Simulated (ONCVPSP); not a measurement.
# Pseudopotential generation for Ar: ONCV, PBE, scalar-relativistic.

The input file (ONCVPSP 4.0.1):

```
# ATOM AND REFERENCE CONFIGURATION
# atsym  z   nc   nv     iexc    psfile
  Ar 18.00    3    2        4      upf
#
#   n    l    f
    1    0    2.00
    2    0    2.00
    2    1    6.00
    3    0    2.00
    3    1    6.00
#
# PSEUDOPOTENTIAL AND OPTIMIZATION
# lmax
    2
#
#   l,   rc,      ep,       ncon, nbas, qcut
    0    0.85    0.00    4    8    6.40
    1    1.45    0.00    4    8    6.00
    2    1.50    0.36    3    6    6.90
#
# LOCAL POTENTIAL
# lloc, lpopt,  rc(5),   dvloc0
    0    5    0.85    0.00
#
# VANDERBILT-KLEINMAN-BYLANDER PROJECTORs
# l, nproj, debl
    0    0    0.70
    1    3    2.80
    2    2    3.70
#
# MODEL CORE CHARGE
# icmod, fcfact, rcfact
    3    5.50    1.20
#
# LOG DERIVATIVE ANALYSIS
# epsh1, epsh2, depsh
   -2.00    5.00    0.02
#
# OUTPUT GRID
# rlmax, drl
    6.00    0.01
#
# TEST CONFIGURATIONS
# ncnf
    4
# nvcnf
#   n    l    f
    2
    3    0    2.00
    3    1    5.00
#
    2
    3    0    2.00
    3    1    4.00
#
    2
    3    0    2.00
    3    1    3.00
#
    2
    3    0    1.00
    3    1    6.00
#
```

Command:

```bash
oncvpsp.x < Ar.dat > Ar.out
```

The program printed (shortened: citation, most of the input echo, consistency checks and plot data are left out):

```
ONCVPSP  (Optimized Norm-Conservinng Vanderbilt PSeudopotential)
scalar-relativistic version 4.0.1

#   n    l    f        energy (Ha)
    1    0    2.00    -1.1467100E+02
    2    0    2.00    -1.0914200E+01
    2    1    6.00    -8.4481529E+00
    3    0    2.00    -8.9252841E-01
    3    1    6.00    -3.7741368E-01

Reference configufation results
  iterations    21
  all-electron total energy (Ha)   -5.29229852D+02

Begin loop to  construct optimized pseudo wave functions
and semi-local pseudopoentials for all angular momenta

Calculating optimized projector #   1

 for l=   0

    Fraction of norm inside rc  0.119985
    Optimizing pswf for qcut=   6.39 a_B^-1,  ecut=  20.43 Ha

optimize: ERROR ps0norm > uunorm, code will stop
```

The run stopped because the continuity conditions at rc already need more norm inside rc than the all-electron wave has, so norm conservation cannot be met.

The run took about 0.23 s on one core of a shared server CPU.
